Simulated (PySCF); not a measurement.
C5H8Si.
SMILES with atom numbers: `[CH3:1][SiH:2]1[CH:3]=[CH:4][CH:5]=[CH:6]1` (hydrogens: H7, H8, H9 on C1; H10 on Si2; H11 on C3; H12 on C4; H13 on C5; H14 on C6)

Computed with PBE0-D3(BJ)/def2-SVP geometry optimisation, gas phase in PySCF 2.14.0.

Give the optimised bond lengths and angles.

```
               bond  length (pm)   order
             C1–Si2        187.8  single
     Si2–C3, Si2–C6        187.7  single
       C3=C4, C5=C6        135.0  double
              C4–C5        148.1  single
C1–H7, C1–H8, C1–H9        110.1  single
            Si2–H10        149.8  single
     C3–H11, C6–H14        109.2  single
     C4–H12, C5–H13        109.6  single
```

Bonds in one row agree within 1 pm and their mean is given. Orders are formal, as drawn. A selection of angles:
```
     angle  degrees
 Si2–C1–H7    110.4
 Si2–C1–H8    110.6
  H7–C1–H8    108.5
 C1–Si2–C3    115.0
C1–Si2–H10    109.6
 C3–Si2–C6     92.2
C3–Si2–H10    112.2
 Si2–C3–C4    106.9
Si2–C3–H11    130.9
 C4–C3–H11    122.2
  C3–C4–C5    117.0
 C3–C4–H12    123.5
 C5–C4–H12    119.5
```

Torsions: C1–Si2–C3–C4 119° (anticlinal); Si2–C3–C4–C5 0° (synperiplanar); C3–C4–C5–C6 0° (synperiplanar); C4–C5–C6–Si2 0° (synperiplanar); C1–Si2–C6–C5 -119° (anticlinal).

The 3 C–C bonds span 1.350 Å (C5=C6, drawn double) to 1.481 Å (C4–C5, drawn single), a spread of 0.131 Å. The 5-membered ring Si2–C3–C4–C5–C6 has internal angles of 92.2° to 117.0°; it is planar, 0.00 Å rms from its mean plane, widest ring torsion 0°. All 3 C–Si bonds measure 1.877 to 1.878 Å. Si2 (SiH silicon) has angles from 92.2° to 115.0°.

Point group: Cs (every atom within 0.08 Å of its image). Not checked by PBE0-D3(BJ)/def2-SVP frequencies.

Hardware: one thread of an Arm Neoverse V1, no GPU, shared host. Cost: 52 s wall, 0.50 GiB resident at most. That covers the optimisation of the geometry.
